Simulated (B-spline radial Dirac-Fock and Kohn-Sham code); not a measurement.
**The N5-O23O23 Auger spectrum of Db²⁺**

System: the Db²⁺ ion, [Rn] 5f14 6d2 7s1 (predicted ground configuration).

Input file task.json (cfg lists n, l and occupation; rrms is the nuclear radius in fm):

```json
{"items": [{
  "Z": 105,
  "q": 2,
  "cfg": [[1, 0, 2], [2, 0, 2], [2, 1, 6], [3, 0, 2], [3, 1, 6], [3, 2, 10], [4, 0, 2], [4, 1, 6], [4, 2, 10], [4, 3, 14], [5, 0, 2], [5, 1, 6], [5, 2, 10], [5, 3, 14], [6, 0, 2], [6, 1, 6], [6, 2, 2], [7, 0, 1]],
  "A": 268,
  "rrms": 5.9599,
  "do": ["binding", "quiet", "double"]
}]}
```

Launch: `python xray_run.py task.json out`

Level of theory: multi-electron Dirac-Fock with separately optimised hole states, Breit and Lamb-shift corrections added in first order; a radial finite-basis atomic code. The two-hole levels come from diagonalising the Coulomb interaction among the jj configurations; intensities are independent-particle Coulomb rates. Kinetic energies are from the vacuum level. Electron correlation is not included. Open outer shells are spectators and are not coupled to the holes.

| kinetic energy (eV) | J | leading jj holes (weight) | leading LS term (weight) | intensity (%) |
| --- | --- | --- | --- | --- |
| 196.0 | 0 | O2O2 (1.00) | ³P0 (0.65) | 9.1 |
| 331.4 | 2 | O2O3 (1.00) | ¹D2 (0.68) | 67.4 |
| 334.7 | 1 | O2O3 (1.00) | ³P1 (1.00) | 3.2 |
| 460.4 | 0 | O3O3 (1.00) | ¹S0 (0.65) | 2.3 |
| 467.2 | 2 | O3O3 (1.00) | ³P2 (0.68) | 17.9 |

The strongest line, by its leading LS label ¹D2, lies at 331.4 eV. The mean weight of the leading component is 1.00 in jj and 0.73 in LS coupling, so jj labels describe these levels better.

Run: 110 s of CPU time on 1 thread of Neoverse-N1 (shared host), peak memory 0.69 GiB.

Values without a named source are computed, but for edge energies of neutral atoms, which are taken from tables.
